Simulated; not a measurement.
Consider the isomerisation: `[SiH3]N=C=CS` → `C[SiH2]SC#N`.

Calculated with an electronic-structure code (gas phase, PBE0-D4/def2-TZVP geometries, no zero-point term in ΔE). CCSD(T)/CBS is the MP2 limit (def2-TZVPP, def2-QZVPP) plus CCSD(T) − MP2 in def2-TZVPP, frozen cores. DFT in def2-TZVPP. B3LYP here is the variant with VWN-RPA as its local correlation; programs differ in this. Each species was taken in one conformer, which may not be the lowest.

CCSD(T)/CBS gives -143.4 kJ/mol.

Q: Another level gave -123.6 kJ/mol. Which?
A. HF/def2-TZVPP
B. SCS-MP2/def2-TZVPP
C. B3LYP/def2-TZVPP
D. ωB97X-V/def2-TZVPP

A: A. HF/def2-TZVPP -123.6, ωB97X-V -133.9, SCS-MP2/def2-TZVPP -150.2, B3LYP -116.7 kJ/mol.

Largest T1 diagnostic among the species: 0.014.

In def2-TZVPP, CCSD(T) changes the Hartree–Fock value by −21.7 kJ/mol (the triples alone add −1.5 kJ/mol) and MP2 changes it by −29.9 kJ/mol. The D4 term adds −4.1 kJ/mol with B3LYP and −2.1 kJ/mol with PBE0; it sums over pairs of atoms, weighted by their polarisabilities, and B3LYP, whose exchange is more repulsive, gets the larger term.

CCSD(T)/CBS has its own doubt, a few kJ/mol and more with outer-core shells, so smaller differences from it don't rank the levels.

Wall-clock times of runs on species here (10 atoms): PBE0-D4/def2-TZVPP single point (2 runs), 2.4 to 3 s each; MP2/def2-QZVPP single point (2 runs), 17 to 19 s each; PBE0-D4/def2-TZVP relaxation (2 runs), 20 to 33 s each; PBE0-D4/def2-TZVP vibrational analysis, 2.2 min. They ran on 4 threads of Arm Neoverse V1 or Arm Neoverse V2. The hosts were shared with other jobs. The program was a development build.
